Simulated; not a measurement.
Fm5+, configuration [Rn] 5f9 (the NIST ground configuration).

All-electron calculation, scalar-relativistic Kohn-Sham, BLYP, spin-unpolarised, spherical densities, finite nucleus; Fermi nuclear charge, rms radius 5.89 fm (estimated from 0.836 A^(1/3) + 0.57 fm). Program: a radial shooting solver on a logarithmic mesh with Libxc functionals.

Energy parts (eV):
| part | energy |
|---|---|
| total | -943925.39 |
| kinetic | 1153359.90 |
| electron-nucleus | -2423059.86 |
| Hartree | 340717.45 |
| exchange-correlation | -14942.88 |

Orbitals (lengths in bohr, moments of r in powers of bohr; r(max) is where P^2 peaks; r(90%) holds 90 % of the orbital's charge):
orbital  occ.  eigenvalue (eV)  r(90%)   <1/r>       <r^4>    r(max)
1s          2        -142638.5  0.0224   143.7   1.239e-07  0.006920
2s          2        -27619.49  0.0790   33.95  0.00001623   0.04225
2p          6        -22217.59  0.0789   26.91  0.00001624   0.03707
3s          2        -7205.478   0.191   12.40   0.0005708    0.1203
3p          6        -5734.021   0.204   10.45   0.0007307    0.1253
3d         10        -4616.908   0.193   9.593   0.0005717    0.1029
4s          2        -1971.068   0.399   5.437     0.01106    0.2669
4p          6        -1492.017   0.439   4.666     0.01610    0.2894
4d         10        -1066.460   0.464   4.209     0.01976    0.2919
4f         14        -636.1463   0.467   3.870     0.02004    0.2495
5s          2        -504.9156   0.797   2.521      0.1785    0.5427
5p          6        -350.7393   0.910   2.143      0.3016    0.6076
5d         10        -204.2502    1.07   1.808      0.5648    0.6761
6s          2        -121.7895    1.70   1.105       3.694     1.120
6p          6         -82.7696    2.09  0.8840       8.268     1.337
5f          9         -69.2474    1.53   1.316       2.433    0.8065

The highest occupied level is 5f at -69.247 eV. The electron density at the nucleus is 1.369e+07 e/bohr^3 (large components only). Summed over all electrons, <r^2> = 41.59 bohr^2, which gives a Langevin (diamagnetic) susceptibility term of -32.9 x 10^-6 cm^3/mol. The density falls to 0.001 e/bohr^3 at r = 3.05 bohr. For comparison, the ionisation energy in NIST's Atomic Spectra Database is 74 eV (theoretical). In exact Kohn-Sham theory the highest level is minus the ionisation energy, but local and semilocal functionals leave it too shallow, through self-interaction and a potential that decays too fast; potentials with the right tail come closer.

Beside tabulated values, note that spin-unpolarised runs miss the spin-polarisation part of the exchange energy of open shells, and scalar-relativistic runs lack spin-orbit coupling.

Cost: the run behind this needed 0.17 s on one thread (processor not recorded).
